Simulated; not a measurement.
Reaction (redistribution): `[SiH3][CH2][AlH][Br]` + `[NH2][Al]([SH])[Cl]` → `[SH][AlH][Br]` + `[NH2][Al]([Cl])[CH2][SiH3]`

Isolated molecules relaxed with PBE0-D4/def2-TZVP; ΔE leaves out vibrations. CCSD(T)/CBS is the MP2 limit (def2-TZVPP, def2-QZVPP) plus CCSD(T) − MP2 in def2-TZVPP, frozen cores. For Br outer-core shells are correlated without core-valence functions, which leaves a few kJ/mol of doubt a bond. Scalar relativity is left out up to krypton. One conformer a species, not always the lowest.

| species | CCSD(T)/def2-TZVPP energy (Eh) |
| --- | --- |
| `[SiH3][CH2][AlH][Br]` | -3145.47003 |
| `[NH2][Al]([SH])[Cl]` | -1156.10148 |
| `[SH][AlH][Br]` | -3213.74919 |
| `[NH2][Al]([Cl])[CH2][SiH3]` | -1087.82554 |

Work out ΔE.

ΔE = (-3213.74919) + (-1087.82554) − (-3145.47003) − (-1156.10148) = -0.00322 Eh = -8.5 kJ/mol. CCSD(T)/CBS gives -8.2 kJ/mol.

Largest T1 diagnostic among the species: 0.010.

Wall times of runs on species here (5 to 12 atoms): PBE0-D4/def2-TZVPP single point (4 runs), 1.8 to 4.8 s each; CCSD(T)/def2-TZVPP single point (4 runs), 18 s to 4.2 min each. They ran on 2 to 4 threads of Arm Neoverse V1 (where recorded). Some hosts were shared, and the program was a development build.
